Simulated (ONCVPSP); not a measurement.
Logarithmic derivatives: Bk (Z = 97), ONCV

Bk (Z = 97), optimised norm-conserving Vanderbilt (ONCV), made with ONCVPSP 4.0.1 (PBE, scalar-relativistic). Core [Xe] 4f14 5d10, reference 5f9 6s2 6p6 7s1.5 7p0.5. Waves: 6s+7s: rc 2.40 bohr, ncon 5, nbas 8, qcut 4.4 1/bohr, 2 projectors; 6p+7p: rc 2.55 bohr, ncon 4, nbas 9, qcut 4.5 1/bohr, 3 projectors, debl 3.5 Ha; d scattering state at 0.36 Ha: rc 1.70 bohr, ncon 3, nbas 6, qcut 6.1 1/bohr, local; 5f: rc 1.70 bohr, ncon 3, nbas 7, qcut 8.6 1/bohr, 2 projectors, debl 3.9 Ha. Local part: the d channel. Core correction: Teter function, fcfact 5.5, rcfact 1.4.

In the d channel the program set the typed energies aside and used 0.050 Ha.

The phase is arctan(r·R′/R) of the radial function R(r), unwrapped; energies in Ha, scanned from -4 to 5 Ha. A pole is an energy at which the radial function vanishes at the test radius. The pseudo phase is shifted by a multiple of π to meet the all-electron one at the reference energy, and phase errors are pseudo minus all-electron; the curves can meet again beyond the range given. Levels narrower than the energy grid can be missing from the lists of poles.

| channel | radius (bohr) | reference energy (Ha) | poles, all-electron | poles, pseudo | unbroken range about the reference energy with phases within 0.05 rad | phase error 1 Ha above the reference energy (rad) |
| --- | --- | --- | --- | --- | --- | --- |
| s | 2.43 | -0.17 | -1.93, 2.61 | -1.93, 2.53 | below 3.7 | -0.002 |
| p | 2.58 | -0.05 | -0.67, 3.31 | -0.67, 3.31 | the whole range | -0.000 |
| d | 1.73 | 0.05 | 4.07 | 3.45 | -3.6 to 3.8 | -0.016 |
| f | 1.73 | -0.16 | 0.37 | 0.37 | the whole range | +0.005 |

Phases in the p channel:

```
E (Ha)  all-electron  pseudo
 -3.98         1.397   1.397
 -3.50         1.379   1.379
 -3.02         1.356   1.356
 -2.54         1.321   1.321
 -2.06         1.258   1.258
 -1.58         1.095   1.095
 -1.10        -0.508  -0.508
 -0.62        -1.602  -1.602
 -0.14        -1.804  -1.804
  0.34        -2.059  -2.059
  0.82        -2.952  -2.953
  1.30        -4.166  -4.167
  1.78        -4.473  -4.473
  2.26        -4.591  -4.591
  2.74        -4.657  -4.657
  3.22        -4.705  -4.705
  3.70        -4.746  -4.747
  4.18        -4.792  -4.792
  4.66        -4.853  -4.854
```

Cost: the ONCVPSP run behind this needed 8.7 s (wall time) on one thread (processor not recorded).
